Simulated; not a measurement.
Reactions of FH₇N₂OSSi₂ (`N[SiH](O)S[SiH](N)F`).

Isolated molecules relaxed with PBE0-D4/def2-TZVP; ΔE leaves out vibrations. CCSD(T)/CBS adds triple-zeta CCSD(T) − MP2 to the extrapolated MP2 energy (def2 sets, frozen cores). This one scheme is used for every species, atoms too. DFT in def2-TZVPP. B3LYP here is the variant with VWN-RPA as its local correlation; programs differ in this. No spin–orbit coupling; open shells (•) take unrestricted orbitals. Spin–orbit coupling would lower the free atoms: a little for F, O, S, Si. Bonds to Ge are less sure, by a few kJ/mol each and by 10 to 20 or more in all where they break to atoms, as the def2 sets lack core-valence functions. Scalar relativity is left out up to krypton. One conformer a species, not always the lowest.

| reaction | CCSD(T)/CBS(def2) (kcal/mol) |
| --- | --- |
| `N[Si@H](F)S[Si@@H](N)O` + H₂S → `N[SiH](O)S` + `N[SiH](F)S` | 3.7 |
| `N[Si@H](F)S[Si@@H](N)O` + `N[SiH](O)O` → `N[Si@H](O)O[Si@@H](N)O` + `N[SiH](F)S` | ? |
| `N[Si@H](F)S[Si@@H](N)O` + `[NH2][GeH2][OH]` → `[NH2][GeH2][O][SiH](N)F` + `N[SiH](O)S` | -15.2 |
| `N[Si@H](F)S[Si@@H](N)O` + HCl → `N[Si@H](F)S[Si@@H](N)Cl` + H₂O | 2.6 |
| `N[Si@H](F)S[Si@@H](N)O` + `N=CO` → `N[SiH](F)/N=C/O` + `N[SiH](O)S` | 3.4 |
| `N[Si@H](F)S[Si@@H](N)O` + HCl → `N[SiH](F)Cl` + `N[SiH](O)S` | -5.7 |
| `N[Si@H](F)S[Si@@H](N)O` + CH₃NH₂ → `CN[SiH](N)F` + `N[SiH](O)S` | ? |
| `N[Si@H](F)S[Si@@H](N)O` → F• + 7 H• + 2 N• + O• + S• + 2 Si• | ? |
| `N[Si@H](F)S[Si@@H](N)O` + NH₃ → `N[SiH](N)O` + `N[SiH](F)S` | 2.7 |

**Question.** Fill in the missing values. (An estimate is asked.)

**Answer.** The program gave: `N[Si@H](F)S[Si@@H](N)O` + `N[SiH](O)O` → `N[Si@H](O)O[Si@@H](N)O` + `N[SiH](F)S`: -14.0 kcal/mol; `N[Si@H](F)S[Si@@H](N)O` + CH₃NH₂ → `CN[SiH](N)F` + `N[SiH](O)S`: +1.6 kcal/mol; `N[Si@H](F)S[Si@@H](N)O` → F• + 7 H• + 2 N• + O• + S• + 2 Si•: +1240.1 kcal/mol.

Largest T1 diagnostic: 0.014, for `N=CO`.

Wall-clock times of runs on species here (2 to 15 atoms): PBE0-D4/def2-TZVPP single point (18 runs), 0.2 to 12 s each on 2 to 4 threads, plus one NVIDIA H100 GPU for 4 of the runs; PBE0-D4/def2-TZVP vibrational analysis (13 runs), 0.8 s to 2.7 min each on 2 to 4 threads. They ran on various AMD EPYC, Arm Neoverse and Intel Xeon processors (where recorded). Some hosts and some GPUs were shared, so the times are rough. The program was a development build.
